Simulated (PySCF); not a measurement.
Two species compared at the same levels of theory.

First species: C₃H₇FSi.
Atom-mapped SMILES: `[F:1][SiH2:2][CH:3]1[CH2:4][CH2:5]1` (hydrogens: H6, H7 on Si2; H8 on C3; H9, H10 on C4; H11, H12 on C5)

Second species: C₃H₇FSi.
SMILES: `C[C@@H]1[SiH2][C@@H]1F`

Levels: CAM-B3LYP/def2-SVPD for dipole moment, HOMO energy, LUMO energy, HOMO–LUMO gap, static isotropic polarisability and electronic spatial extent ⟨r²⟩ about the centre of nuclear charge; TDDFT CAM-B3LYP/def2-SVPD for lowest singlet excitation; TDA CAM-B3LYP/def2-SVPD for lowest triplet excitation (Tamm–Dancoff); ΔSCF CAM-B3LYP/def2-SVPD for vertical ionisation energy; PBE0-D3(BJ)/def2-SVP for rotational constant A and rotational constant C. Geometries: PBE0-D3(BJ)/def2-SVP. Each structure is a single optimised conformer of the isolated species, non-relativistic unless stated; the electronic structure was computed with PySCF and density fitting.

Dipoles, sizes and rotational constants follow the conformer. The torsions of the flexible species, by atom-mapped SMILES:
- `[F:1][SiH2:2][CH:3]1[CH2:4][CH2:5]1`: F1–Si2–C3–C4 151°

Question: Which of the two has the higher vertical ionisation energy, and by how much?

Answer: The first: 10.80 eV against 8.96 eV, a difference of 1.84 eV.

Question: Which of the two has the higher LUMO energy, and by how much?

Answer: The first: 1.10 eV against 0.96 eV, a difference of 0.14 eV.

Question: Which of the two has the higher rotational constant C, and by how much?

Answer: The second: 2.550 GHz against 2.043 GHz, a difference of 0.507 GHz.

Question: Which of the two has the higher HOMO–LUMO gap, and by how much?

Answer: The first: 11.05 eV against 9.07 eV, a difference of 1.98 eV.

Question: Which of the two has the higher dipole moment, and by how much?

Answer: The first: 2.17 D against 1.88 D, a difference of 0.29 D.

Question: Which has the higher rotational constant A?

Answer: The first: 9.723 GHz against 4.675 GHz, a difference of 5.048 GHz.

Question: Which has the higher S1 energy?

Answer: The first: 7.76 eV against 6.01 eV, a difference of 1.75 eV.

Question: Which of the two has the higher T1 energy, and by how much?

Answer: The first: 7.43 eV against 4.78 eV, a difference of 2.65 eV.

On the first: No computed singlet falls in the visible range (750 to 380 nm, 1.65 to 3.26 eV); S1 lies 4.50 eV above its blue end. In atomic units the dipole is 0.85 e·bohr (1 au = 2.5417 D).

On the second: The principal polarisabilities are 57.1, 60.8 and 76.8 au; their mean is the isotropic value. S1 lies 3.06 eV below the HOMO–LUMO gap; its leading configuration is HOMO→LUMO+1, weight 0.63.

Wall times with 12 atoms in the input: PBE0-D3(BJ)/def2-SVP geometry optimisation (2 runs), 37 to 41 s each; TDDFT CAM-B3LYP/def2-SVPD (2 runs), 32 s to 1.8 min each. They ran on one thread (processor not recorded). The times give a sense of scale, and aren't a controlled comparison.
